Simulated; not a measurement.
The numbers below are computed, except where a source is named.
Species: Ra+. Configuration: [Rn] 7s1 (the NIST ground configuration). Level of theory: Dirac Kohn-Sham, PBE, spin-unpolarised, spherical densities, point nucleus (a radial shooting solver on a logarithmic mesh with Libxc functionals).

X-ray form factor f0, the Fourier transform of the density (f0(0) = 87):

| sin(theta)/lambda (1/angstrom) | f0 (electrons) |
|---|---|
| 0.05 | 85.624 |
| 0.1 | 82.256 |
| 0.15 | 78.088 |
| 0.2 | 73.766 |
| 0.25 | 69.587 |
| 0.3 | 65.698 |
| 0.4 | 58.870 |
| 0.5 | 53.035 |
| 0.6 | 47.937 |
| 0.8 | 39.656 |
| 1 | 33.397 |
| 1.25 | 27.311 |
| 1.5 | 22.577 |
| 2 | 16.643 |

Timing: the calculation behind this took 0.25 s on one thread (processor not recorded).
